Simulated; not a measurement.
`[F][Sn-]1[O]C=CC=[O+]1` + `CNC` → `C[N](C)[Sn][F]` + `O=C/C=C\O` at 400 K and 1 bar (ligand exchange at the Sn–O bond).

Isolated molecules relaxed with PBE0-D4/def2-TZVP; ΔE leaves out vibrations. CCSD(T)/CBS is the MP2 limit (def2-TZVPP, def2-QZVPP) plus CCSD(T) − MP2 in def2-TZVPP, frozen cores. Elements past krypton have def2 core potentials. For Sn outer-core shells are correlated without core-valence functions, which leaves a few kJ/mol of doubt a bond. One conformer a species, not always the lowest.

| species | CCSD(T)/CBS energy (Eh) | H − E (kJ/mol) | S (J/(mol·K)) |
| --- | --- | --- | --- |
| `[F][Sn-]1[O]C=CC=[O+]1` | -580.20750 | 190.1 | 406.8 |
| `CNC` | -135.00321 | 264.6 | 293.2 |
| `C[N](C)[Sn][F]` | -448.28993 | 251.6 | 389.1 |
| `O=C/C=C\O` | -266.88308 | 200.8 | 313.0 |

H − E and S are ideal-gas, rigid-rotor, harmonic terms from PBE0-D4/def2-TZVP, for one conformer and one mirror image of each species. 1 Eh = 2625.50 kJ/mol, R = 8.31446 J/(mol·K).

Task: By hand: ΔE, ΔH, ΔS and ΔG.

Result: ΔE = (-448.28993) + (-266.88308) − (-580.20750) − (-135.00321) = 0.03770 Eh = 99.0 kJ/mol. Δ(H − E) = 251.6 + 200.8 − 190.1 − 264.6 = -2.3, so ΔH = 96.7 kJ/mol. ΔS = 389.1 + 313.0 − 406.8 − 293.2 = 2.1 J/(mol·K). ΔG = 96.7 − 400 × (2.1)/1000 = 95.9 kJ/mol.

Task: By hand: the equilibrium constant, and the temperature at which ΔG would vanish if ΔH and ΔS stayed fixed.

Result: log₁₀ K = −ΔG/(RT ln 10) = -12.5. ΔG = 0 at ΔH/ΔS = 46048 K, far beyond where these terms or the molecules hold.

The number of gas molecules stays the same, so ΔS is small and ΔH decides. A doubt of 5 kJ/mol in ΔE shifts log₁₀ K by 0.7 here. Other conformers and mirror images would add mixing entropy, several J/(mol·K) or more a flexible species. These are equilibria of isolated gas molecules and say nothing of rates. Largest T1 diagnostic: 0.019 (customary marks: 0.02 for closed shells, 0.045 for open ones).

Wall-clock times of runs on species here (9 to 11 atoms): PBE0-D4/def2-TZVPP single point (4 runs), 1.8 to 3.9 s each; MP2/def2-QZVPP single point (4 runs), 12 to 33 s each; PBE0-D4/def2-TZVP relaxation (4 runs), 12 to 52 s each; CCSD(T)/def2-TZVPP single point (3 runs), 26 s to 6.3 min each; PBE0-D4/def2-TZVP vibrational analysis (4 runs), 67 s to 3.6 min each. They ran on 2 to 4 threads of Arm Neoverse V1 or Arm Neoverse V2 (where recorded). Some hosts were shared with other jobs. The program was a development build.
